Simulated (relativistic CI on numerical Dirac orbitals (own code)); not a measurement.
# Forbidden transitions in Og99+

These numbers are calculated, not measured: Dirac-Coulomb-Breit CI, KLI orbitals optimised for each configuration, QED by a radiative potential, unscaled Slater integrals (own radial code, finite nucleus).

CI space (outside the closed core [Ne]): 3s2 3p6 3d, 3s2 3p5 3d2, 3s 3p6 3d2, 3s2 3p6 4s, 3s2 3p6 4p, 3s2 3p6 4d, 3s2 3p5 3d 4s, 3s2 3p6 4f, 3s2 3p5 3d 4p, 3s2 3p5 3d 4d, 3s2 3p6 5s, 3s2 3p5 3d 4f, 3s2 3p6 5p, 3s 3p6 3d 4s, 3s2 3p6 5d, 3s2 3p6 5f, 3s2 3p6 5g, 3s 3p6 3d 4p, 3s 3p6 4s2, 3s2 3p6 6s, 3s2 3p5 3d 5s, 3p6 3d3, 3p5 3d4, 3p5 3d3 4s, 3p6 3d2 4s, 3p5 3d2 4s2. Double excitations out of closed p, d and f shells are left out; levels of such configurations are missing from the list, as are those of other unlisted configurations, and high levels can miss mixing partners. These lack a partner that the ground configuration has and come out too high: 3s2 3p5 3d 4p, 3s2 3p5 3d 4d, 3s2 3p5 3d 4f, 3s2 3p5 3d 5s.

| λ vac (nm) | Lower | Upper | Type | A (s⁻¹) | E lower (eV) | E upper (eV) |
| --- | --- | --- | --- | --- | --- | --- |
| 0.21912 | 3s2 3p6 3d 2D_3/2 [1] | 3s2 3p6 4s 2S_1/2 [54] | E2 | 4.90e+11 | 0.00 | 5658.20 |
| 0.24828 | 3s2 3p6 3d 2D_5/2 [7] | 3s2 3p6 4s 2S_1/2 [54] | E2 | 5.99e+11 | 664.41 | 5658.20 |
| 0.31046 | 3s2 3p5 3d2 4G°_11/2 [23] | 3s2 3p5 3d2 2G°_9/2 [56] | M1 | 2.68e+11 | 1792.44 | 5785.94 |
| 0.31064 | 3s2 3p5 3d2 2D°_5/2 [24] | 3s2 3p5 3d2 2F°_5/2 [58] | M1 | 8.04e+10 | 1811.17 | 5802.37 |
| 0.31118 | 3s2 3p5 3d2 2D°_5/2 [24] | 3s2 3p5 3d2 2P°_3/2 [57] | M1 | 1.06e+11 | 1811.17 | 5795.50 |
| 0.31142 | 3s2 3p5 3d2 4G°_11/2 [23] | 3s2 3p5 3d2 4D°_7/2 [55] | E2 | 8.15e+10 | 1792.44 | 5773.67 |
| 0.31143 | 3s2 3p5 3d2 2F°_7/2 [26] | 3s2 3p5 3d2 2F°_5/2 [58] | M1 | 2.59e+11 | 1821.20 | 5802.37 |
| 0.31168 | 3s2 3p5 3d2 2H°_11/2 [11] | 3s2 3p5 3d2 2H°_9/2 [41] | E2 | 2.65e+10 | 1148.52 | 5126.47 |
| 0.31168 | 3s2 3p5 3d2 2H°_11/2 [11] | 3s2 3p5 3d2 2H°_9/2 [41] | M1 | 2.66e+11 | 1148.52 | 5126.47 |
| 0.31196 | 3s2 3p5 3d2 2F°_7/2 [26] | 3s2 3p5 3d2 2P°_3/2 [57] | E2 | 8.48e+10 | 1821.20 | 5795.50 |
| 0.31207 | 3s2 3p5 3d2 4F°_9/2 [25] | 3s2 3p5 3d2 2G°_9/2 [56] | E2 | 3.99e+10 | 1812.93 | 5785.94 |
| 0.31207 | 3s2 3p5 3d2 4F°_9/2 [25] | 3s2 3p5 3d2 2G°_9/2 [56] | M1 | 1.32e+11 | 1812.93 | 5785.94 |
| 0.31217 | 3s2 3p5 3d2 4G°_9/2 [9] | 3s2 3p5 3d2 4G°_7/2 [38] | M1 | 2.25e+11 | 1131.64 | 5103.28 |
| 0.31289 | 3s2 3p5 3d2 4F°_7/2 [10] | 3s2 3p5 3d2 4G°_7/2 [38] | M1 | 7.01e+10 | 1140.72 | 5103.28 |
| 0.31289 | 3s2 3p5 3d2 2D°_5/2 [24] | 3s2 3p5 3d2 4D°_7/2 [55] | M1 | 5.39e+10 | 1811.17 | 5773.67 |
| 0.31303 | 3s2 3p5 3d2 4F°_9/2 [25] | 3s2 3p5 3d2 4D°_7/2 [55] | E2 | 4.34e+10 | 1812.93 | 5773.67 |
| 0.31303 | 3s2 3p5 3d2 4F°_9/2 [25] | 3s2 3p5 3d2 4D°_7/2 [55] | M1 | 1.13e+11 | 1812.93 | 5773.67 |
| 0.31316 | 3s2 3p5 3d2 2P°_1/2 [27] | 3s2 3p5 3d2 2P°_3/2 [57] | M1 | 1.11e+11 | 1836.42 | 5795.50 |
| 0.31385 | 3s2 3p5 3d2 2G°_7/2 [16] | 3s2 3p5 3d2 2H°_9/2 [41] | E2 | 2.86e+10 | 1176.02 | 5126.47 |
| 0.31385 | 3s2 3p5 3d2 2G°_7/2 [16] | 3s2 3p5 3d2 2H°_9/2 [41] | M1 | 3.09e+10 | 1176.02 | 5126.47 |
| 0.31397 | 3s2 3p5 3d2 2G°_7/2 [14] | 3s2 3p5 3d2 4G°_7/2 [38] | M1 | 5.95e+10 | 1154.31 | 5103.28 |
| 0.31438 | 3s2 3p5 3d2 2G°_9/2 [18] | 3s2 3p5 3d2 2H°_9/2 [41] | E2 | 3.79e+10 | 1182.65 | 5126.47 |
| 0.31438 | 3s2 3p5 3d2 2G°_9/2 [18] | 3s2 3p5 3d2 2H°_9/2 [41] | M1 | 1.28e+11 | 1182.65 | 5126.47 |
| 0.31474 | 3s2 3p5 3d2 4D°_5/2 [17] | 3s2 3p5 3d2 4D°_3/2 [40] | M1 | 1.89e+11 | 1180.61 | 5119.90 |
| 0.31486 | 3s2 3p5 3d2 4S°_3/2 [19] | 3s2 3p5 3d2 4P°_1/2 [42] | M1 | 1.98e+11 | 1189.30 | 5127.05 |
| 0.31578 | 3s2 3p5 3d2 2F°_7/2 [28] | 3s2 3p5 3d2 2G°_9/2 [56] | E2 | 3.60e+10 | 1859.62 | 5785.94 |
| 0.31578 | 3s2 3p5 3d2 2F°_7/2 [28] | 3s2 3p5 3d2 2G°_9/2 [56] | M1 | 3.99e+10 | 1859.62 | 5785.94 |
| 0.31677 | 3s2 3p5 3d2 2F°_7/2 [28] | 3s2 3p5 3d2 4D°_7/2 [55] | M1 | 1.42e+11 | 1859.62 | 5773.67 |
| 0.31983 | 3s2 3p5 3d2 2D°_5/2 [30] | 3s2 3p5 3d2 4D°_7/2 [55] | M1 | 1.12e+11 | 1897.08 | 5773.67 |
| 0.32001 | 3s2 3p5 3d2 2F°_5/2 [21] | 3s2 3p5 3d2 4G°_7/2 [38] | M1 | 4.39e+10 | 1228.86 | 5103.28 |

Terms are leading LS components. Brackets give the number of a level in order of energy, since labels repeat. The list gives strong lines, with weight on those to low levels, among the lowest 400 of 905 levels, so that lines to higher ones, which can be the strongest, are missing. Levels whose partners in the same complex of configurations lie outside the list can be far off, and so can their lines. Rates are taken at the computed energies, electric ones in the length gauge.

At this charge energies of transitions that change n are usually good to better than 1 %, and those within a shell (Δn = 0) to a few per cent.

LS names give the leading component of a level, which can be under half, so a name can repeat, a term be missing and a line seem to break the LS rules.

The calculation behind this took 2.3 s of wall time on one thread of Intel Xeon Platinum 8375C (Ice Lake). The host was shared with other jobs, which can slow a run.
